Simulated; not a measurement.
C7H8O2, SMILES `Cc1ccc(O)c(O)c1`, relaxed with RKS PBE0-D4/def2-TZVP from a PBE-D4/def2-SVP geometry. The force threshold is 0.005 eV/Å; the program also tests the step.

The species carries charge 0 and has multiplicity 1.

Start:

```xyz
17

C     0.855   -2.304    1.042
C     0.436   -0.975    0.460
C     1.387   -0.004    0.096
C     0.987    1.222   -0.466
C    -0.369    1.489   -0.669
O    -0.882    2.647   -1.206
C    -1.343    0.524   -0.306
O    -2.662    0.792   -0.502
C    -0.931   -0.692    0.252
H     1.923   -2.301    1.335
H     0.712   -3.129    0.311
H     0.256   -2.564    1.939
H     2.458   -0.203    0.252
H     1.739    1.978   -0.747
H    -0.151    3.254   -1.421
H    -2.706    1.688   -0.894
H    -1.709   -1.422    0.524
```

| step | energy (eV) | largest force (eV/Å) | largest move (Å) |
| --- | --- | --- | --- |
| 1 | -11475.0949 | 0.628 | 0.000 |
| 2 | -11475.1857 | 0.209 | 0.032 |
| 3 | -11475.1937 | 0.038 | 0.011 |
| 4 | -11475.1941 | 0.016 | 0.021 |
| 5 (rejected) | -11475.1941 | 0.020 | 0.011 |
| 6 | -11475.1942 | 0.007 | 0.006 |
| 7 | -11475.1942 | 0.003 | 0.015 |
| 8 (rejected) | -11475.1940 | 0.096 | 0.078 |
| 9 | -11475.1944 | 0.007 | 0.035 |
| 10 (rejected) | -11475.1940 | 0.110 | 0.074 |
| 11 (rejected) | -11475.1847 | 0.325 | 0.021 |
| 12 | -11475.1944 | 0.001 | 0.010 |
| 13 | -11475.1945 | 0.020 | 0.037 |
| 14 | -11475.1945 | 0.020 | 0.009 |
| 15 | -11475.1945 | 0.015 | 0.010 |
| 16 | -11475.1945 | 0.007 | 0.018 |
| 17 | -11475.1945 | 0.013 | 0.022 |
| 18 | -11475.1946 | 0.009 | 0.007 |
| 19 | -11475.1946 | 0.005 | 0.003 |
| 20 | -11475.1946 | 0.003 | 0.001 |
| 21 | -11475.1946 | 0.002 | 0.006 |

End:

```xyz
17

C     0.845   -2.281    1.033
C     0.432   -0.966    0.444
C     1.369    0.001    0.110
C     0.974    1.217   -0.437
C    -0.363    1.474   -0.654
O    -0.856    2.634   -1.184
C    -1.320    0.512   -0.323
O    -2.634    0.757   -0.532
C    -0.916   -0.692    0.220
H     1.928   -2.336    1.151
H     0.534   -3.116    0.400
H     0.393   -2.435    2.017
H     2.423   -0.191    0.276
H     1.716    1.967   -0.695
H    -0.133    3.235   -1.380
H    -2.713    1.640   -0.912
H    -1.680   -1.422    0.467
```

Hardware: 2 threads of an AMD EPYC 7R13 on a shared host and a share of an NVIDIA H100 80 GB. Wall time 100 s, peak host memory 0.96 GiB.
